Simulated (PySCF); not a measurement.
Si(H)(Br)(Me)2 (C2H7BrSi), SMILES C[SiH](C)Br. Heavy atoms are numbered as in [SiH:1]([CH3:2])([CH3:3])[Br:4]. Hydrogens are named by the atom that carries them.

Geometry optimised at PBE0-D3(BJ)/def2-SVP.

Method: PySCF with r2SCAN/def2-TZVP.

ESP charges are fitted to the potential on shells at 1.4 to 2.0 van der Waals radii. Atomic charges (e), one atom of each kind:

| atom | Mulliken | Löwdin | IAO | ESP fit | meta-Löwdin |
|---|---|---|---|---|---|
| Si1 (SiH) | ___ | 0.00 | 0.95 | 0.61 | 0.82 |
| C2 (CH3) | -0.46 | -0.45 | -0.75 | -0.67 | -0.61 |
| Br4 | -0.28 | 0.14 | -0.30 | -0.23 | -0.31 |
| H on Si1 | ___ | -0.03 | -0.14 | -0.12 | -0.11 |
| H on C2 | ___ | 0.13 | 0.16 | 0.19 | 0.13 |

### Question
Complete the blanks. (An estimate is asked for; the answer gives what the named calculation found.)

### Answer

- Si1 (SiH), Mulliken: 0.44
- H on Si1, Mulliken: -0.03
- H on C2, Mulliken: 0.13

### Question
Give the Mayer and Wiberg (Löwdin basis) orders of the bonds. (An estimate is asked for; the answer gives what the named calculation found.)

### Answer

```csv
bond,Mayer,Wiberg
Si1–C2,1.00,1.23
Si1–C3,1.00,1.23
Si1–Br4,1.09,1.68
```
